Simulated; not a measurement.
The numbers below are computed, except where a source is named.
Bh11+, configuration [Rn] 5f10.

Code: a radial shooting solver on a logarithmic mesh with Libxc functionals. Model: Dirac Kohn-Sham, PBE, spin-unpolarised, spherical densities, point nucleus; open shells are shared between the two j in proportion to 2j + 1.

Energy parts (hartree):
total: -41850.3775
kinetic: 57857.2905
electron-nucleus: -113514.3344
Hartree: 14441.1106
exchange-correlation: -634.4441

Orbitals (lengths in bohr, moments of r in powers of bohr; <r^-3> diverges for s and p1/2):
\begin{tabular}{lrrrrr}
orbital & occ. & eigenvalue (hartree) & <r> & <r^-3> & <r^2> \\ \hline
1s1/2 & 2 & -6260.695 & 0.01063 & - & 0.0001634 \\
2s1/2 & 2 & -1250.083 & 0.04373 & - & 0.002346 \\
2p1/2 & 2 & -1209.592 & 0.03450 & - & 0.001552 \\
2p3/2 & 4 & -900.1678 & 0.04706 & 62070 & 0.002705 \\
3s1/2 & 2 & -335.5680 & 0.1153 & - & 0.01541 \\
3p1/2 & 2 & -317.5353 & 0.1074 & - & 0.01362 \\
3p3/2 & 4 & -243.4626 & 0.1297 & 16500 & 0.01962 \\
3d3/2 & 4 & -217.4143 & 0.1109 & 2978 & 0.01444 \\
3d5/2 & 6 & -204.1072 & 0.1171 & 2062 & 0.01597 \\
4s1/2 & 2 & -98.31549 & 0.2479 & - & 0.06961 \\
4p1/2 & 2 & -89.92467 & 0.2444 & - & 0.06824 \\
4p3/2 & 4 & -69.19550 & 0.2858 & 4731 & 0.09287 \\
4d3/2 & 4 & -56.71197 & 0.2779 & 828.1 & 0.08895 \\
4d5/2 & 6 & -53.22194 & 0.2892 & 554.1 & 0.09611 \\
4f5/2 & 6 & -36.80609 & 0.2692 & 148.3 & 0.08385 \\
4f7/2 & 8 & -35.79873 & 0.2746 & 135.5 & 0.08703 \\
5s1/2 & 2 & -29.44407 & 0.4943 & - & 0.2734 \\
5p1/2 & 2 & -25.85171 & 0.5054 & - & 0.2871 \\
5p3/2 & 4 & -20.07890 & 0.5869 & 1316 & 0.3863 \\
5d3/2 & 4 & -14.97674 & 0.6245 & 206.5 & 0.4414 \\
5d5/2 & 6 & -14.12451 & 0.6490 & 135.9 & 0.4764 \\
5f5/2 & 4.28571 & -8.15003 & 0.7562 & 26.73 & 0.6596 \\
5f7/2 & 5.71429 & -7.97397 & 0.7706 & 24.14 & 0.6845 \\
6s1/2 & 2 & -9.96919 & 0.9897 & - & 1.087 \\
6p1/2 & 2 & -8.66930 & 1.049 & - & 1.225 \\
6p3/2 & 4 & -7.29522 & 1.212 & 313.3 & 1.630 \\
6d3/2 & 0 & -5.60295 & 1.389 & 42.95 & 2.145 \\
6d5/2 & 0 & -5.42532 & 1.434 & 28.67 & 2.286 \\
7s1/2 & 0 & -4.81363 & 1.833 & - & 3.708 \\
\end{tabular}

The highest occupied level is 6p3/2 at -198.51 eV. The density falls to 0.001 e/bohr^3 at r = 2.44 bohr.

Run time: the run behind this needed 0.24 s (wall time) on one thread (processor not recorded).
